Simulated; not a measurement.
Values are calculated unless marked as measured or tabulated.
Cm I, 96 electrons, occupied as [Rn] 5f5 6d1 7s2 7p2 (not the ground configuration). Code: a radial shooting solver on a logarithmic mesh with Libxc functionals. Model: Dirac Kohn-Sham, LDA (Slater exchange, Perdew-Wang correlation), spin-unpolarised, spherical densities, finite nucleus; open shells fill j = l - 1/2 first; Fermi nuclear charge, rms radius 5.8153 fm.

Normalised radial functions P(r) = r R(r) (large component), r in bohr:

r	6s1/2	6p1/2	6d5/2
0.0005249	0.0534	0.0084	0.0000
0.0007229	0.0658	0.0110	0.0000
0.001004	0.0805	0.0147	0.0000
0.001382	0.0965	0.0196	0.0000
0.001903	0.1135	0.0264	0.0000
0.002642	0.1300	0.0361	0.0001
0.003638	0.1420	0.0495	0.0002
0.005011	0.1448	0.0679	0.0005
0.006956	0.1306	0.0935	0.0013
0.009579	0.0915	0.1251	0.0031
0.01319	0.0215	0.1603	0.0071
0.01817	-0.0752	0.1894	0.0156
0.02522	-0.1746	0.1920	0.0325
0.03473	-0.2152	0.1383	0.0614
0.04782	-0.1329	0.0085	0.1032
0.06639	0.0865	-0.1717	0.1467
0.09143	0.2856	-0.2698	0.1535
0.1259	0.2127	-0.1341	0.0770
0.1748	-0.1859	0.2124	-0.0885
0.2407	-0.4157	0.3693	-0.2155
0.3315	-0.0151	0.0129	-0.1340
0.4601	0.5651	-0.5002	0.1555
0.6337	0.3234	-0.3598	0.3380
0.8727	-0.5840	0.4157	0.1492
1.211	-1.0658	0.9761	-0.3085
1.668	-0.7574	0.8346	-0.6515
2.297	-0.2815	0.3932	-0.6875
3.189	-0.0507	0.0992	-0.4862
4.392	-0.0042	0.0129	-0.2455
6.048	-0.0001	0.0007	-0.0842
8.396	0.0000	0.0000	-0.0168
11.56	0.0000	0.0000	-0.0018

6s1/2: eigenvalue -66.741 eV, 5 radial nodes at r = 0.0143, 0.0592, 0.152, 0.334, 0.716 bohr, <r> = 1.32 bohr, 90 % of the charge inside 1.86 bohr. 6p1/2: eigenvalue -45.301 eV, 4 radial nodes at r = 0.0486, 0.144, 0.334, 0.745 bohr, <r> = 1.45 bohr, 90 % of the charge inside 2.07 bohr. 6d5/2 (empty): eigenvalue -6.608 eV, 3 radial nodes at r = 0.149, 0.391, 0.980 bohr, <r> = 2.50 bohr, 90 % of the charge inside 3.79 bohr.

Timing: the run behind this took 0.27 s (wall time) on one thread (processor not recorded).
